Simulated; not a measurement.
Consider the substitution at a C–C bond: `FC/C=C/C(F)F` + `[OH][AlH][OH]` → `[OH][AlH][O]CF` + `C=CC(F)F`.

Calculated with an electronic-structure code (gas phase, PBE0-D4/def2-TZVP geometries, no zero-point term in ΔE). CCSD(T)/CBS adds triple-zeta CCSD(T) − MP2 to the extrapolated MP2 energy (def2 sets, frozen cores). This one scheme is used for every species. DFT in def2-TZVPP. One conformer a species, not always the lowest.

| level | ΔE (kcal/mol) |
| --- | --- |
| BLYP-D4 | 3.3 |
| r2SCAN-D4 | 4.1 |

(1) What does CCSD(T)/CBS give? (An estimate is asked.)

(2) What do rigid-rotor, harmonic-oscillator terms from PBE0-D4/def2-TZVP frequencies (298.15 K, 1 bar) make of the CCSD(T)/CBS value? (Best estimate.)

Largest T1 diagnostic among the species: 0.013.

Answers

(1) The calculation gave: +5.1 kcal/mol. The listed levels differ from it by -1.8, -1.0 kcal/mol.

(2) The calculation gave: ΔZPE = +0.6 kcal/mol, ΔH = +5.6 kcal/mol, ΔS = 15 J/(mol·K), ΔG = +4.5 kcal/mol. Modes under 50 cm⁻¹ make the entropy rough.

Leaving LDA and LC-ωPBE aside and taking each functional with its dispersion term where it has one, the values, not all of them listed here, spread over 1.7 kcal/mol, from BHLYP-D4 to PBE-QIDH. LDA lies +0.7 kcal/mol from PBE without D4. In def2-TZVPP, CCSD(T) changes the Hartree–Fock value by +2.6 kcal/mol (the triples alone add +0.1 kcal/mol) and MP2 changes it by +3.9 kcal/mol.

CCSD(T)/CBS has its own doubt, a few kJ/mol and more with outer-core shells, so smaller differences from it don't rank the levels.

Wall times of runs on species here (6 to 12 atoms): BLYP-D4/def2-TZVPP single point (4 runs), 0.4 to 3.2 s each; BHLYP-D4/def2-TZVPP single point (4 runs), 0.45 to 6 s each; PBE0-D4/def2-TZVP relaxation (4 runs), 2.6 to 79 s each; PBE0-D4/def2-TZVP vibrational analysis (4 runs), 11 s to 4.5 min each. They ran on 2 to 4 threads of various Arm Neoverse and Intel Xeon processors (where recorded). Some hosts were shared, and the program was a development build.
